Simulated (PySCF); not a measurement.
**How methods differ on the excitation energy of Rn⁺**

Rn⁺ [Xe] 4f14 5d10 6s2 6p5 (2P) → Rn⁺ [Xe] 4f14 5d10 6s1 6p5 7s1 (4P), as a difference of total energies. All numbers are calculated (PySCF 2.14, a scalar-relativistic core potential, in aug-cc-pVTZ-PP with one added diffuse shell each of d, f type with ECP60MDF (6s5p5d3f, 67 functions)). Correlated levels: valence: 5s2 5p6 5d10 frozen. The calculations carry no spin-orbit coupling.

```
           method  excitation energy (eV)
              UHF                  26.309
              LDA                  25.698
              PBE                  25.384
             PBE0                  25.867
           r2SCAN                  25.898
             MN15                  26.311
            M06-L                  25.966
        CAM-B3LYP                  26.128
          wB97X-V                  26.366
    MP2 (valence)                  27.738
SCS-MP2 (valence)                  28.161
```

How much does correlation contribute at MP2 (valence)?

27.738 − (26.309) = 1.429 eV, measured against UHF.

The upper state lies above the first ionisation limit, where it may autoionise and the basis confines it. A Rydberg-like electron needs more diffuse functions than a valence basis has.

The promoted electron is Rydberg-like, and one or two diffuse shells describe it only roughly, which tends to raise the upper state.
